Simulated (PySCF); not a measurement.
Al2(mu-OMe)2(H)4 (C2H10Al2O2), SMILES [AlH2][O]C.[AlH2][O]C (of the two monomers; the molecule is their bridged dimer), neutral, multiplicity 1.

Coordinates come from a PBE-D3(BJ)/def2-SVP optimisation. The isomer is the one that the SMILES or the coordinates give; other isomers of the formula were not compared.

Computed with PBE/def2-TZVP in PySCF.

```yaml
total_energy: -717.20412 hartree
point_group: C2h
highest_occupied_level: -6.39 eV
lowest_empty_level: -1.24 eV
orbital_gap: 5.15 eV
dipole_moment: 0.000 e·Å
quadrupole, principal values (traceless, Buckingham form, about the centre of nuclear charge): -11.69, -8.91, 20.61 D·Å
mean_static_polarisability: 87.6 bohr³ (12.98 Å³)
polarisability_principal_values: 78.6, 87.9, 96.4 bohr³
```
